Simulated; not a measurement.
Values are calculated unless marked as measured or tabulated.
Sg3+, 103 electrons, occupied as [Rn] 5f14 6d3 (the NIST ground configuration).

Level of theory: scalar-relativistic Kohn-Sham, exchange-only r2SCAN, spin-unpolarised, spherical densities, finite nucleus; meta-GGA in the generalised Kohn-Sham scheme; Fermi nuclear charge, rms radius 5.97 fm (estimated from 0.836 A^(1/3) + 0.57 fm) (a radial shooting solver on a logarithmic mesh with Libxc functionals).

Energy parts (hartree):
part                    energy
total              -40450.7228
kinetic             51258.5919
electron-nucleus  -105669.2994
Hartree             14566.2701
exchange             -606.2853

Orbitals (lengths in bohr, moments of r in powers of bohr):
| orbital | occ. | eigenvalue (hartree) | <1/r> |
|---|---|---|---|
| 1s | 2 | -6096.684 | 163.2 |
| 2s | 2 | -1210.854 | 38.59 |
| 2p | 6 | -943.8737 | 29.10 |
| 3s | 2 | -320.6242 | 13.95 |
| 3p | 6 | -248.5543 | 11.36 |
| 3d | 10 | -199.3736 | 10.31 |
| 4s | 2 | -89.53279 | 6.107 |
| 4p | 6 | -66.09203 | 5.124 |
| 4d | 10 | -47.25261 | 4.601 |
| 4f | 14 | -28.98785 | 4.249 |
| 5s | 2 | -22.50135 | 2.843 |
| 5p | 6 | -14.90699 | 2.379 |
| 5d | 10 | -8.23368 | 2.020 |
| 5f | 14 | -2.09094 | 1.525 |
| 6s | 2 | -4.37154 | 1.241 |
| 6p | 6 | -2.49495 | 0.9562 |
| 6d | 3 | -1.01846 | 0.6402 |

The highest occupied level is 6d at -27.714 eV. Summed over all electrons, <r^2> = 51.75 bohr^2, which gives a Langevin (diamagnetic) susceptibility term of -41 x 10^-6 cm^3/mol. For comparison, the ionisation energy in NIST's Atomic Spectra Database is 35.5 eV (semi-empirical). In exact Kohn-Sham theory the highest level is minus the ionisation energy, but local and semilocal functionals leave it too shallow, through self-interaction and a potential that decays too fast; potentials with the right tail come closer. The electron density at the nucleus is 2.34e+07 e/bohr^3 (large components only).

Beside tabulated values, note that spin-unpolarised runs miss the spin-polarisation part of the exchange energy of open shells, and scalar-relativistic runs lack spin-orbit coupling.

The calculation behind this took 0.18 s on one thread (processor not recorded).
